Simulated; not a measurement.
Species: S3+. Configuration: [Ne] 3s2 3p1 (the NIST ground configuration).

Calculated with a radial shooting solver on a logarithmic mesh with Libxc functionals: scalar-relativistic Kohn-Sham, PBE, spin-polarised, spherical densities, finite nucleus; open shells are filled with parallel spins first; Fermi nuclear charge, rms radius 3.2611 fm.

Energy parts (hartree):
total: -396.55812
kinetic: 398.15734
electron-nucleus: -926.32323
Hartree: 155.97712
exchange-correlation: -24.36935

Orbitals (lengths in bohr, moments of r in powers of bohr):
orbital,occ.,eigenvalue (hartree),<1/r>
1s up,1,-90.00558,15.66
1s down,1,-89.99840,15.66
2s up,1,-9.31357,3.071
2s down,1,-9.30606,3.071
2p up,3,-7.29182,2.967
2p down,3,-7.28164,2.967
3s up,1,-1.94716,0.9076
3s down,1,-1.88516,0.9093
3p up,1,-1.50644,0.8140
3p down,0,-1.44604,0.8118
3d up,0,-0.90599,0.6142
3d down,0,-0.85393,0.6065
4s up,0,-0.71334,0.3965

The highest occupied level is 3p up at -40.992 eV. The spin density at the nucleus is -0.2066 e/bohr^3 (1s -0.1415, 2s 0.0508, 3s -0.1159). Spin moment in Bohr magnetons: 1.

The calculation behind this took 0.12 s on one thread of Arm Neoverse V2. The host was shared with other jobs, which can slow a run.
